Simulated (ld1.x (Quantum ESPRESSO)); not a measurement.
## Plane-wave convergence, TM semilocal potential for hafnium

```
Element                 : Hf (Z = 72)
Generator               : ld1.x (Quantum ESPRESSO) 7.5
Type                    : norm-conserving Troullier–Martins (semilocal form)
Functional              : PBE
Relativity              : scalar-relativistic
Frozen core             : [Kr] 4d10 4f14 5s2
Valence charge          : 10
Reference configuration : 5p6 5d2 6s1.5 6p0.5
Partial waves           : 5p (bound): rc 2.15 bohr; 5d (bound): rc 2.50 bohr; 6s (bound): rc 2.50 bohr
Local potential         : the s channel
Core correction         : a·sin(br)/r model core inside 1.80 bohr
```

Occupied shells without a wave of their own: 6p. They enter only through the test configuration that unscreens the potential, and ld1.x also counts them in the model core charge.

The pseudo-atom Hamiltonian at the reference potential is diagonalised in spherical Bessel functions j_l(qr) that vanish at 20 bohr, with q² up to the cutoff. All-electron valence levels (Ry): 5p -2.6698, 6p -0.1284, 5d -0.2427, 6s -0.4098.

How do the lowest levels (Ry) of each channel move with the cutoff, and are there ghosts?

```json
{"cutoff (Ry)": "8", "p #1": "-2.3038", "p #2": "-0.1011", "p #3": "0.0353", "d #1": "-0.1080", "s #1": "-0.4062", "Σ f·Δε (mRy)": "2488.2"}
{"cutoff (Ry)": "10", "p #1": "-2.4818", "p #2": "-0.1142", "p #3": "0.0316", "d #1": "-0.1516", "s #1": "-0.4078", "Σ f·Δε (mRy)": "1324.1"}
{"cutoff (Ry)": "12", "p #1": "-2.5859", "p #2": "-0.1240", "p #3": "0.0291", "d #1": "-0.1886", "s #1": "-0.4090", "Σ f·Δε (mRy)": "618.8"}
{"cutoff (Ry)": "15", "p #1": "-2.6520", "p #2": "-0.1327", "p #3": "0.0271", "d #1": "-0.2148", "s #1": "-0.4094", "Σ f·Δε (mRy)": "164.8"}
{"cutoff (Ry)": "18", "p #1": "-2.6651", "p #2": "-0.1353", "p #3": "0.0264", "d #1": "-0.2350", "s #1": "-0.4095", "Σ f·Δε (mRy)": "44.5"}
{"cutoff (Ry)": "21", "p #1": "-2.6687", "p #2": "-0.1365", "p #3": "0.0262", "d #1": "-0.2401", "s #1": "-0.4096", "Σ f·Δε (mRy)": "11.7"}
{"cutoff (Ry)": "30", "p #1": "-2.6694", "p #2": "-0.1369", "p #3": "0.0261", "d #1": "-0.2426", "s #1": "-0.4098", "Σ f·Δε (mRy)": "2.4"}
{"cutoff (Ry)": "35", "p #1": "-2.6696", "p #2": "-0.1369", "p #3": "0.0261", "d #1": "-0.2426", "s #1": "-0.4098", "Σ f·Δε (mRy)": "1.0"}
{"cutoff (Ry)": "40", "p #1": "-2.6697", "p #2": "-0.1370", "p #3": "0.0261", "d #1": "-0.2426", "s #1": "-0.4098", "Σ f·Δε (mRy)": "0.5"}
{"cutoff (Ry)": "45", "p #1": "-2.6697", "p #2": "-0.1370", "p #3": "0.0261", "d #1": "-0.2426", "s #1": "-0.4098", "Σ f·Δε (mRy)": "0.1"}
{"cutoff (Ry)": "50", "p #1": "-2.6697", "p #2": "-0.1370", "p #3": "0.0261", "d #1": "-0.2426", "s #1": "-0.4098", "Σ f·Δε (mRy)": "0.0"}
{"cutoff (Ry)": "400", "p #1": "-2.6697", "p #2": "-0.1370", "p #3": "0.0261", "d #1": "-0.2427", "s #1": "-0.4098", "Σ f·Δε (mRy)": "0.0"}
```

Result: no extra level below or beside the all-electron valence levels (p, d, s tested); the semilocal form is local in each channel, so this says nothing of the separable form that plane-wave codes build from it; 10 mRy is reached at 25 Ry and 1 mRy at 40 Ry.

ld1.x takes every shell without a wave as core, so the model core holds the 6p electrons as well and exchange and correlation see them twice. This cancels in the reference configuration, but the file is broken for other ones, and its errors say nothing about a proper core correction. Its largest configuration-test error is -346 meV.

Run time: the calculation behind this needed 2.1 s of wall time on one thread (processor not recorded).
